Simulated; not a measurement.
Results of a calculation; reference values are marked as such.
Q: Coulomb parameter of the 5f shell of the berkelium ion Bk+ in the model configuration [Rn] 5f8.5 7s1.5, as a second difference U = [E(n + 0.5) + E(n - 0.5) - 2 E(n)] / (0.5)^2 with all orbitals relaxed. "Bare": the charge of the atom changes with n. "Screened": the 7s shell takes up the change at fixed total charge, which measures U(5f,5f) + U(7s,7s) - 2 U(5f,7s). Level of theory: scalar-relativistic Kohn-Sham, BLYP, spin-unpolarised, spherical densities, point nucleus (a radial shooting solver on a logarithmic mesh with Libxc functionals). Estimate both.

A: U(bare) = 12.532 eV, U(screened by 7s) = 3.988 eV, against the Slater integral F0(5f,5f) = 20.699 eV with frozen orbitals.

Time and hardware: 5 timed runs behind this took 0.15 to 0.16 s of wall time each (median 0.16 s), on one thread (processor not recorded).
